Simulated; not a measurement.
`[CH3][GeH]([CH3])[Cl]` + `OBBS` → `[CH3][GeH]([SH])[Cl]` + `CBBO`  (redistribution)

Gas-phase electronic energies from the program, PBE0-D4/def2-TZVP geometries. CCSD(T)/CBS adds triple-zeta CCSD(T) − MP2 to the extrapolated MP2 energy (def2 sets, frozen cores). DFT in def2-TZVPP. For Ge outer-core shells are correlated without core-valence functions, which leaves a few kJ/mol of doubt a bond. Scalar relativity is left out up to krypton. One conformer a species, not always the lowest.

```csv
level,ΔE (eV)
B2PLYP,0.47
PBE,0.46
LC-ωPBE,0.47
HF/CBS(def2),0.37
```

**Question.** What does CCSD(T)/CBS give? (An estimate is asked.)

**Answer.** The program gave: +0.49 eV. The listed levels differ from it by -0.02, -0.03, -0.02, -0.12 eV.

Largest T1 diagnostic among the species: 0.016.

At CCSD(T), def2-SVP lies +0.11 eV from the extrapolated value and def2-TZVPP +0.03 eV. In def2-TZVPP, CCSD(T) changes the Hartree–Fock value by +0.14 eV (the triples alone add +0.02 eV) and MP2 changes it by +0.14 eV. Leaving LDA and LC-ωPBE aside and taking each functional with its dispersion term where it has one, the values, not all of them listed here, spread over 0.07 eV, from BHLYP-D4 to PBE-QIDH. LDA lies +0.04 eV from PBE without D4.

CCSD(T)/CBS has its own doubt, a few kJ/mol and more with outer-core shells, so smaller differences from it don't rank the levels.

Wall times of runs on species here (8 to 11 atoms): LC-wPBE/def2-TZVPP single point (3 runs), 2 to 4.2 s each on 2 threads; PBE0-D4/def2-TZVP vibrational analysis (4 runs), 33 s to 2.3 min each on 2 to 4 threads, plus one NVIDIA H100 GPU for one of the runs. They ran on AMD EPYC 7R13 or Arm Neoverse V2. The hosts and some GPUs were shared, and the program was a development build.
